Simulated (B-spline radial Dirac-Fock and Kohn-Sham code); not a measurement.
Th⁴⁺: non-radiative channels of the M5 vacancy

System: the Th⁴⁺ ion in the configuration [Xe] 4f14 5d10 6s2 6p6, inside a Watson sphere of charge -4 and radius 2.2 Å (a model of the Madelung potential; inside it an electron's potential energy is raised by 26.2 eV).

Input file task.json (cfg lists n, l and occupation; rrms is the nuclear radius in fm):

```json
{"items": [{
  "Z": 90,
  "q": 4,
  "cfg": [[1, 0, 2], [2, 0, 2], [2, 1, 6], [3, 0, 2], [3, 1, 6], [3, 2, 10], [4, 0, 2], [4, 1, 6], [4, 2, 10], [4, 3, 14], [5, 0, 2], [5, 1, 6], [5, 2, 10], [6, 0, 2], [6, 1, 6]],
  "A": 232,
  "rrms": 5.7848,
  "watson": [-4, 2.2],
  "do": ["binding", "quiet", "decay"],
  "holes": ["K", "L1", "L2", "L3", "M1", "M2", "M3", "M4", "M5", "N1", "N2", "N3", "N4", "N5", "N6", "N7"]
}]}
```

Command: `python xray_run.py task.json out`

The computed values come from a radial atomic solver: independent-particle rates on relativistic LDA orbitals of the hole state (multipoles up to L = 3, Coulomb Auger matrix elements, transition energies from Dirac-Fock). Kinetic energies are configuration averages from the vacuum level; the two-hole energies are estimated from single-hole states.

| transition | kinetic energy (eV) | width (meV) | share (%) |
| --- | --- | --- | --- |
| M5-N2N3 | 1124.7 | 16.7 | 0.5 |
| M5-N1N5 | 1259.0 | 111 | 3.3 |
| M5-N2N5 | 1416.3 | 113 | 3.4 |
| M5-N1N7 | 1602.9 | 57.7 | 1.7 |
| M5-N3N5 | 1624.8 | 165 | 4.9 |
| M5-N2N7 | 1761.1 | 34.3 | 1.0 |
| M5-N4N5 | 1876.1 | 237 | 7.1 |
| M5-N5N5 | 1914.7 | 262 | 7.9 |
| M5-N4N7 | 2221.3 | 141 | 4.2 |
| M5-N3O5 | 2233.1 | 20.4 | 0.6 |
| M5-N5N6 | 2250.2 | 218 | 6.6 |
| M5-N5N7 | 2261.8 | 354 | 10.6 |
| M5-N5O1 | 2309.2 | 23.4 | 0.7 |
| M5-N5O2 | 2372.6 | 25.0 | 0.8 |
| M5-N5O3 | 2420.9 | 37.3 | 1.1 |
| M5-N4O5 | 2487.7 | 29.6 | 0.9 |
| M5-N5O4 | 2518.1 | 42.5 | 1.3 |
| M5-N5O5 | 2525.8 | 80.0 | 2.4 |
| M5-N6N6 | 2586.6 | 19.2 | 0.6 |
| M5-N6N7 | 2594.9 | 610 | 18.3 |
| M5-N7N7 | 2605.2 | 417 | 12.5 |
| M5-N6O5 | 2861.9 | 25.7 | 0.8 |
| M5-N7O4 | 2863.8 | 23.6 | 0.7 |
| M5-N7O5 | 2871.3 | 50.3 | 1.5 |

The listed channels hold 93 % of the non-radiative rate. Summed by principal shells, of 3.33 eV in all: MNN 85.4 %, MNO 13.0 %, MNP 0.8 %, MOO 0.7 %.
